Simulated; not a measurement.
Ac16+, configuration [Xe] 4f14 5d5.

Calculated with a radial shooting solver on a logarithmic mesh with Libxc functionals: Dirac Kohn-Sham, BP86, spin-unpolarised, spherical densities, point nucleus; open shells are shared between the two j in proportion to 2j + 1.

Energy parts (Ry):
total: -51413.1307
kinetic: 62044.4629
electron-nucleus: -130243.7976
Hartree: 17670.1191
exchange-correlation: -883.9152

Orbitals (lengths in bohr, moments of r in powers of bohr):
orbital  occ.  eigenvalue (Ry)      <r>   <1/r>  small-component weight
1s1/2       2        -7879.809  0.01431   116.1                1.18e-01
2s1/2       2        -1471.354  0.05940   29.12                2.77e-02
2p1/2       2        -1417.841  0.04831   29.02                2.78e-02
2p3/2       4        -1178.750  0.05814   21.93                2.38e-02
3s1/2       2        -383.3567   0.1545   10.62                9.45e-03
3p1/2       2        -359.1251   0.1454   10.52                9.39e-03
3p3/2       4        -304.4929   0.1632   8.653                8.22e-03
3d3/2       4        -265.7840   0.1410   8.556                8.11e-03
3d5/2       6        -254.5146   0.1462   8.167                7.81e-03
4s1/2       2        -111.5067   0.3369   4.550                3.39e-03
4p1/2       2        -100.7065   0.3359   4.437                3.29e-03
4p3/2       4        -86.65387   0.3714   3.796                2.84e-03
4d3/2       4        -69.34558   0.3695   3.614                2.63e-03
4d5/2       6        -66.73222   0.3802   3.478                2.52e-03
4f5/2       6        -44.04786   0.3723   3.203                2.19e-03
4f7/2       8        -43.38341   0.3777   3.153                2.14e-03
5s1/2       2        -39.92267   0.6958   2.045                1.11e-03
5p1/2       2        -35.72719   0.7215   1.946                1.03e-03
5p3/2       4        -32.24788   0.7873   1.727                8.99e-04
5d3/2       2        -25.87070   0.8557   1.555                7.58e-04
5d5/2       3        -25.29037   0.8749   1.513                7.33e-04
6s1/2       0        -19.68841    1.279   1.083                4.54e-04
6p1/2       0        -17.97734    1.343   1.027                4.21e-04
6p3/2       0        -16.76720    1.437  0.9430                3.83e-04

The highest occupied level is 5d5/2 at -344.09 eV. The density falls to 0.001 e/bohr^3 at r = 1.95 bohr.

The run behind this needed 0.26 s (wall time) on one thread of Arm Neoverse N1. The host was shared, so the time is rough.
